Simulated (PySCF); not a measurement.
Gas-phase reaction: 3 CF3Br → 3 BrF + CF4 + 2 CF

Method: PySCF energies plus ideal-gas RRHO corrections (1 bar). † marks an energy on the PBE0/def2-TZVP geometry and frequencies; other levels use their own. CCSD(T) freezes the core. Open shells (unrestricted): CF (multiplicity 2); the rest are closed-shell singlets. Spin-orbit splitting is ignored; it lowers the true energy and changes the entropy of CF. Br: all electrons, no relativistic terms. CCSD(T) isn't extrapolated to the basis-set limit.

| level | ΔH°(298 K), kJ |
|---|---|
| BLYP/def2-TZVP† | (withheld) |
| CCSD(T)/def2-SVP† | 1368 |
| HF/def2-TZVP† | 1161 |
| PBE/def2-SVP | 1449 |
| PBE0/def2-TZVP | 1383 |
| r2SCAN/def2-TZVP† | (withheld) |
| ωB97X-V/def2-TZVP† | (withheld) |

Task: Some entries are withheld; supply them.

Result: 
- BLYP/def2-TZVP†, ΔH°(298 K), kJ: 1220
- r2SCAN/def2-TZVP†, ΔH°(298 K), kJ: 1394
- ωB97X-V/def2-TZVP†, ΔH°(298 K), kJ: 1351
